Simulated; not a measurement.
Geometry (Å), basis def2-TZVPD:
```xyz
5

F      2.27474    -0.27202    -0.01842
B      1.06403    -0.12724    -0.00862
B     -0.68856     0.08234     0.00558
F     -1.10370     1.29599     0.10199
F     -1.37963    -0.99903    -0.08189
```

Output of a run of the program:

```
WARN dft: RAYON_NUM_THREADS=1 ignored (pool sized by the plan → 1); use --threads N
Functional definition: B2GP-PLYP
integrals: 0.30 GiB planned
1245 factors; integrals over basis functions are off by at most 1.4e-3 eV
mean field: 0.83 GiB planned
mean field evaluation 1: about -9476.9891 eV, gradient 7.6e1 eV
mean field evaluation 2: about -9477.0570 eV, gradient 7.6e1 eV
mean field evaluation 4: about -9484.8013 eV, gradient 3.7e0 eV
mean field evaluation 8: about -9484.8498 eV, gradient 5.6e-1 eV
mean field evaluation 16: about -9484.8502 eV, gradient 2.6e-5 eV
mean field -9484.85023897 eV, -348.5618172199 hartree, gradient 1.9e-6 eV, S^2 0.000000; 0 other end points of the search recorded, 0 dependent functions left out
5 core orbitals not correlated
reference -9484.85034688 eV, -348.5618211855 hartree; 13, 13 occupied and 176, 176 virtual orbitals, 1245 factors
second order -27.63879180 eV of doubles, -0.00000000 eV of singles
Total energy: -9494.80031193 eV, -348.9274756567 hartree
```

Q: Write an input that produces this run.

A: This is not unique; one that fits is 
Input:
```yaml
crystal:
  periodic: [false, false, false]
  atoms:
    - {symbol: F, position_ang: [2.27473807, -0.27201736, -0.01841880]}
    - {symbol: B, position_ang: [1.06402718, -0.12723833, -0.00861554]}
    - {symbol: B, position_ang: [-0.68855888, 0.08233914, 0.00557533]}
    - {symbol: F, position_ang: [-1.10369992, 1.29599113, 0.10199446]}
    - {symbol: F, position_ang: [-1.37963165, -0.99902978, -0.08188666]}
basis:
  gaussian:
    orbitals: def2-TZVPD
hamiltonian:
  xc: {name: B2GP-PLYP}
total_charge: 1
magnetization: {spin_polarized: false}
correlation: {electrons: outside_noble_gas}
```
